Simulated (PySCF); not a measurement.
Computed structure and properties of Th(CH3)4

System: Th(CH3)4 (singlet); start: displaced along the imaginary mode (C2). Method: PySCF 2.14.0, RKS TPSS, Th Stuttgart RSC 1997 with ECP60, C def2-SVP, H def2-SVP; non-relativistic Hamiltonian with scalar-relativistic core potentials where named; density fitting; no spin-orbit coupling.

Input of the relaxation:

```python
mol = gto.M(atom='''
Th     0.00000     0.00000    -0.00078
C      1.43170     1.42122     1.42568
H      1.92398     2.26256     0.83637
H      0.83651     1.91045     2.26480
H      2.27058     0.82865     1.91804
C     -1.43170    -1.42122     1.42568
H     -1.92398    -2.26256     0.83637
H     -0.83651    -1.91045     2.26480
H     -2.27058    -0.82865     1.91804
C      1.41576    -1.42585    -1.42046
H      1.24663    -1.25127    -2.50588
H      2.49943    -1.25002    -1.23968
H      1.24034    -2.51035    -1.24558
C     -1.41576     1.42585    -1.42046
H     -1.24663     1.25127    -2.50588
H     -2.49943     1.25002    -1.23968
H     -1.24034     2.51035    -1.24558''',
    basis={'Th': 'Stuttgart RSC 1997', 'C': 'def2-SVP', 'H': 'def2-SVP'},
    ecp={'Th': 'Stuttgart RSC 1997'},
    charge=0, spin=0)
mf = dft.RKS(mol, xc='TPSS')
mf.grids.atom_grid = (50, 194)  # f atoms: unpruned, at least (60, 302)
mf = mf.density_fit()  # fitting sets: Th AutoAux, C def2-universal-JKFIT, H def2-universal-JKFIT
mf.conv_tol = 1e-08; mf.max_cycle = 55
mf.kernel(dm0)  # dm0: converged density of the start geometry
# quasi-Newton relaxation in Cartesian coordinates to a largest gradient under 0.00045 Eh/bohr, steps kept in the point group
```

Run from Python with OMP_NUM_THREADS=4; the lines above give its settings. Where DIIS fails, smearing, a level shift and second-order steps follow.
It took 8 min on 4 threads of Arm Neoverse V1 (shared host), from the converged density of the start.

Course of the relaxation:

```csv
step,energy above end (eV),largest force component within the symmetry (eV/Å)
0,0.1037,0.548
1,0.0369,0.029
2,0.0364,0.026
3,0.0354,0.029
4,0.0335,0.044
5,0.0326,0.067
6,0.0313,0.085
7,0.0280,0.103
24,0.0012,0.034
25,0.0007,0.027
26,0.0003,0.017
27,0.0001,0.008
28,0.0000,0.013
29,0.0000,0.011
```
(The steps between are left out.)

Relaxed geometry (S4, nearly Td):

```xyz
17

Th    0.0000    0.0000    0.0022
C     1.4655    1.3727    1.4268
H     1.3436    2.4605    1.2288
H     1.2588    1.2249    2.5099
H     2.5438    1.1441    1.2776
C    -1.4655   -1.3727    1.4268
H    -1.3436   -2.4605    1.2288
H    -1.2588   -1.2249    2.5099
H    -2.5438   -1.1441    1.2776
C     1.3707   -1.4696   -1.4193
H     1.2222   -1.2654   -2.5027
H     2.4593   -1.3530   -1.2228
H     1.1362   -2.5462   -1.2665
C    -1.3707    1.4696   -1.4193
H    -1.2222    1.2654   -2.5027
H    -2.4593    1.3530   -1.2228
H    -1.1362    2.5462   -1.2665
```

```
      contact      Å
 Th1–C2 (CH3)  2.462
 Th1–C6 (CH3)  2.462
Th1–C10 (CH3)  2.462
Th1–C14 (CH3)  2.462
```

On the finer grid (75, 302):

| Property | Result |
| --- | --- |
| HOMO | -5.58 eV |
| LUMO | -1.79 eV |
| Dipole about the centre of mass | 0.01 D |
| Set of Mulliken populations of Th1 outside the core potential | s 4.40, p 12.13, d 12.02, f 0.61 |
| D3(BJ) dispersion energy (not in the energies) | -0.434 eV |

```json
{"atom": "Th1", "Mulliken (e)": "0.84", "Löwdin (e)": "-0.31", "spin (e)": "0.00"}
{"atom": "C2", "Mulliken (e)": "-0.42", "Löwdin (e)": "-0.15", "spin (e)": "0.00"}
{"atom": "H3", "Mulliken (e)": "0.07", "Löwdin (e)": "0.08", "spin (e)": "0.00"}
{"atom": "H4", "Mulliken (e)": "0.07", "Löwdin (e)": "0.08", "spin (e)": "0.00"}
{"atom": "H5", "Mulliken (e)": "0.07", "Löwdin (e)": "0.08", "spin (e)": "0.00"}
{"atom": "C6", "Mulliken (e)": "-0.42", "Löwdin (e)": "-0.15", "spin (e)": "0.00"}
{"atom": "H7", "Mulliken (e)": "0.07", "Löwdin (e)": "0.08", "spin (e)": "0.00"}
{"atom": "H8", "Mulliken (e)": "0.07", "Löwdin (e)": "0.08", "spin (e)": "0.00"}
{"atom": "H9", "Mulliken (e)": "0.07", "Löwdin (e)": "0.08", "spin (e)": "0.00"}
{"atom": "C10", "Mulliken (e)": "-0.42", "Löwdin (e)": "-0.15", "spin (e)": "0.00"}
{"atom": "H11", "Mulliken (e)": "0.07", "Löwdin (e)": "0.08", "spin (e)": "0.00"}
{"atom": "H12", "Mulliken (e)": "0.07", "Löwdin (e)": "0.08", "spin (e)": "0.00"}
{"atom": "H13", "Mulliken (e)": "0.07", "Löwdin (e)": "0.08", "spin (e)": "0.00"}
{"atom": "C14", "Mulliken (e)": "-0.42", "Löwdin (e)": "-0.15", "spin (e)": "0.00"}
{"atom": "H15", "Mulliken (e)": "0.07", "Löwdin (e)": "0.08", "spin (e)": "0.00"}
{"atom": "H16", "Mulliken (e)": "0.07", "Löwdin (e)": "0.08", "spin (e)": "0.00"}
{"atom": "H17", "Mulliken (e)": "0.07", "Löwdin (e)": "0.08", "spin (e)": "0.00"}
```

No frequency check is given for this geometry.

Taking off one CH3 (charge -1, singlet; the rest: singlet) in vacuum, both parts rigid, costs 9.65 eV; the small basis without counterpoise inflates it. Most of it is the attraction of opposite charges; other ways to part are cheaper, and one spin state was tried for the rest.

Rigid scan of CH3 along the line from its metal:

(distance to C2 (Å), energy (eV)): (2.16, 0.566), (2.26, 0.223), (2.36, 0.050), (2.46, 0.000), (2.56, 0.039), (2.66, 0.140), (2.86, 0.454), (3.16, 1.040), (3.56, 1.813), (4.06, 2.614)

One start shape was tried, so this needn't be the lowest isomer.

No other spin state of this charge was computed.
